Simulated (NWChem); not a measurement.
```json
[
 {"": "A", "SMILES": "[CH3][GeH3]", "formula": "CH6Ge", "geometry optimised at": "PBE-D3(BJ)/def2-SVP"},
 {"": "B", "SMILES": "COC(=O)[SiH3]", "formula": "C2H6O2Si", "geometry optimised at": "B3LYP/6-31G* (spherical d)"},
 {"": "C", "SMILES": "[Br][SnH]", "formula": "SnHBr, singlet", "geometry optimised at": "PBE0/def2-SVP"},
 {"": "D", "SMILES": "[F][Sn][I]", "formula": "SnIF, singlet", "geometry optimised at": "PBE0/def2-SVP"}
]
```

### Question
Rank by vertical ionisation energy (ΔSCF), lowest first, as NWChem gives it at B3LYP/def2-SVP; def2 core potentials past Kr. Flexible species stand in one conformer each, which need not be the lowest.

### Answer
C (9.04 eV), D (9.58 eV), B (9.95 eV), A (11.20 eV)
